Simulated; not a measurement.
Computed with an electronic-structure code on PBE0-D4/def2-TZVP structures; ΔE is electronic, products minus reactants. CCSD(T)/CBS adds triple-zeta CCSD(T) − MP2 to the extrapolated MP2 energy (def2 sets, frozen cores). This one scheme is used for every species, atoms too. DFT in def2-TZVPP. Open shells (•) are unrestricted, without spin–orbit coupling. Spin–orbit coupling would lower the free atoms: a little for C, F, O, Si. Each species was taken in one conformer, which may not be the lowest.

Reaction (atomization): `O[SiH](F)C[SiH3]` → C• + F• + 7 H• + O• + 2 Si•

`O[SiH](F)C[SiH3]`:

Z-matrix (Å, degrees):
```
Si
F 1 1.601
C 1 1.851 2 107.0
O 1 1.633 2 109.6 3 -123.6
H 1 1.476 2 108.0 3 122.1
Si 3 1.878 1 115.4 2 57.8
H 3 1.096 1 107.9 2 179.4
H 3 1.096 1 109.4 2 -64.5
H 4 0.958 1 119.2 2 67.4
H 6 1.487 3 110.1 1 52.3
H 6 1.485 3 110.4 1 -67.8
H 6 1.487 3 110.3 1 171.9
```

```tsv
level	ΔE (kJ/mol)
r2SCAN-D4	4364.3
PBE0-D4	4315.9
ωB97X-V	4381.6
B2PLYP	4311.6
PBE	4339.8
SCS-MP2/def2-TZVPP	4315.6
SCS-MP2/def2-QZVPP	4393.8
CCSD/CBS(def2)	4333.4
```

(1) What does CCSD(T)/CBS give? (Best estimate.)

Largest T1 diagnostic among the species: 0.012.

## Answers

(1) The calculation gave: +4382.4 kJ/mol. The listed levels differ from it by -18.1, -66.5, -0.8, -70.8, -42.6, -66.8, 11.4, -49.0 kJ/mol.

The D4 term adds +40.7 kJ/mol with B3LYP and +21.4 kJ/mol with PBE0; it sums over pairs of atoms, weighted by their polarisabilities, and B3LYP, whose exchange is more repulsive, gets the larger term. In def2-TZVPP, CCSD(T) changes the Hartree–Fock value by +983.4 kJ/mol (the triples alone add +49.0 kJ/mol) and MP2 changes it by +1041.4 kJ/mol; breaking electron pairs costs correlation energy, which Hartree–Fock lacks.

B3LYP here is the variant with VWN-RPA as its local correlation; programs differ in this.

For atomizations the MP2-based limit and the directly extrapolated one differ by several kJ/mol either way, and by 10 to 25 for some Ge, Se and Sn compounds, so smaller differences from it don't rank the levels.

Wall-clock times of runs on species here (12 atoms): PBE0-D4/def2-TZVPP single point, 5.5 s; r2SCAN-D4/def2-TZVPP single point, 7.5 s; wB97X-V/def2-TZVPP single point, 13 s; MP2/def2-QZVPP single point, 50 s; PBE0-D4/def2-TZVP relaxation, 72 s; CCSD(T)/def2-TZVPP single point, 4.8 min. They ran on 4 threads of Arm Neoverse V1. The hosts were shared, so the times are rough. The program was a development build.
